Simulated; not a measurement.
Starting geometry of a relaxation: [TiH(OH)4]−, start shape: trigonal bipyramidal, trans O/O.

```xyz
10

Ti    -0.1583    -0.2743     0.0000
O     -0.1583    -0.2743     2.3872
H     -1.0375    -0.2743     2.7971
O     -0.1583    -0.2743    -2.3872
H      0.7208    -0.2743    -2.7971
O      2.2288    -0.2743     0.0000
H      2.6388    -0.2743     0.8791
O     -1.3519     1.7931     0.0000
H     -1.5569     2.1481    -0.8791
H     -1.1671    -2.0214     0.0000
```
Charge -1, spin multiplicity 1.

Task: Does this structure survive relaxation with B3LYP (VWN5)-D3(BJ)/def2-TZVPD, restricted, and what comes out?

Result: After 30 energy evaluations the energy has fallen by 526.6 kJ/mol and the intended bonds are there, in a shape that is distorted trigonal bipyramidal, trans O/O. The end point (C2): minimum.

Final distances Ti1–O2 1.913 Å, Ti1–O4 1.913 Å, Ti1–O6 1.889 Å, Ti1–O8 1.889 Å, Ti1–H10 1.777 Å; angles at Ti1 81, 81, 93, 93, 97, 97, 118, 121, 121, 162°.

Another start of this set ends 0.66 kJ/mol lower at this level (distorted trigonal bipyramidal, trans O/O; that end against this one: another conformation or arrangement; Cs). Bonds are judged by distance (1.2 times the sum of covalent radii, 1.32 for bridging hydrogen, 1.5 where pieces are held stiffly; atoms across a flat four-ring of two O, N, S or halogen bridges, and doubly bridged s-block atoms, are not joined).
